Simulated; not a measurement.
Kinetic energies: the exact non-interacting value of the Kohn-Sham orbitals and orbital-free approximations, as 100 (|E| - |E exact|)/|E exact|, negative where the magnitude is too small. Species: Li+ [He]; Ra9+ [Xe] 4f14 5d10 6s1. Calculated with a radial shooting solver on a logarithmic mesh with Libxc functionals: non-relativistic Kohn-Sham, PBE, spin-polarised, spherical densities, point nucleus. Every spin shell is full or empty, so the densities are truly spherical. Functionals are evaluated on that one density, not self-consistently.

[
 {"functional": "exact (hartree)", "Li+": "7.21521", "Ra9+": "23075.4"},
 {"functional": "Thomas-Fermi", "Li+": "-9.95", "Ra9+": "-4.46"},
 {"functional": "von Weizsacker", "Li+": "0.00", "Ra9+": "-65.68"},
 {"functional": "TF + vW", "Li+": "+90.05", "Ra9+": "+29.86"},
 {"functional": "TF + vW/9", "Li+": "+1.16", "Ra9+": "-0.65"},
 {"functional": "TF + vW/5", "Li+": "+10.05", "Ra9+": "+2.40"},
 {"functional": "LC94", "Li+": "+0.77", "Ra9+": "+0.04"},
 {"functional": "APBEK", "Li+": "+0.68", "Ra9+": "+0.07"},
 {"functional": "revAPBEK", "Li+": "+1.56", "Ra9+": "+0.20"},
 {"functional": "Perdew 92", "Li+": "+1.18", "Ra9+": "-0.64"},
 {"functional": "Thakkar", "Li+": "+1.04", "Ra9+": "-0.79"},
 {"functional": "Pearson", "Li+": "-3.73", "Ra9+": "-0.79"},
 {"functional": "LKT", "Li+": "+60.45", "Ra9+": "+15.40"},
 {"functional": "PG1", "Li+": "+52.90", "Ra9+": "+12.00"},
 {"functional": "Ernzerhof", "Li+": "+4.65", "Ra9+": "-0.45"}
]

Run times: of two timed runs behind this, the shorter took 0.06 s of wall time and the longer 0.29 s, on one thread (processor not recorded).
